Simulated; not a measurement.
Problem. Isoelectronic series with 60 electrons, each ion in its NIST ground configuration. Calculated with a radial shooting solver on a logarithmic mesh with Libxc functionals: Dirac Kohn-Sham, PBE, spin-unpolarised, spherical densities, point nucleus; open shells are shared between the two j in proportion to 2j + 1. Total energies (hartree) and mean radii <r> (bohr) (* marks an orbital that is empty in some or all of the ions):

ion,configuration,E (hartree),4f7/2,4f5/2,5p3/2*
Nd,[Xe] 4f4 6s2,-9629.8752,1.142,1.116,1.759
Sm2+,[Xe] 4f6,-10433.8798,1.001,0.9844,1.676
Gd4+,[Xe] 4f6,-11277.0828,0.8050,0.7968,1.495
Dy6+,[Kr] 4d10 4f8 5s2 5p4,-12158.7698,0.7436,0.7361,1.385
Er8+,[Kr] 4d10 4f10 5s2 5p2,-13081.1882,0.6940,0.6869,1.294
Yb10+,[Kr] 4d10 4f12 5s2,-14045.2694,0.6521,0.6452,1.215
Hf12+,[Kr] 4d10 4f12 5s2,-15051.5668,0.5927,0.5866,1.125
W14+,[Kr] 4d10 4f12 5s2,-16099.9494,0.5456,0.5401,1.049
Os16+,[Kr] 4d10 4f12 5s2,-17191.2149,0.5071,0.5019,0.9824
Pt18+,[Kr] 4d10 4f12 5s2,-18326.2501,0.4747,0.4697,0.9246
Hg20+,[Kr] 4d10 4f13 5s1,-19507.0481,0.4520,0.4471,0.8793
Po24+,[Kr] 4d10 4f14,-22008.8839,0.4092,0.4044,0.7963
Rn26+,[Kr] 4d10 4f14,-23331.3840,0.3892,0.3845,0.7588
Ra28+,[Kr] 4d10 4f14,-24703.6983,0.3714,0.3667,0.7247
Th30+,[Kr] 4d10 4f14,-26127.3875,0.3552,0.3506,0.6937
U32+,[Kr] 4d10 4f14,-27604.1781,0.3406,0.3360,0.6653
Pu34+,[Kr] 4d10 4f14,-29135.9866,0.3272,0.3226,0.6391
Cm36+,[Kr] 4d10 4f14,-30724.9490,0.3149,0.3103,0.6150

Estimate the row of Pb22+ ([Kr] 4d10 4f13 5s1).

Solution. E (hartree) -20733.3569; 4f7/2 0.4271; 4f5/2 0.4223; 5p3/2* 0.8334.

Timing: 19 timed runs behind this took 0.17 to 0.24 s of wall time each (median 0.2 s), on one thread (processor not recorded).
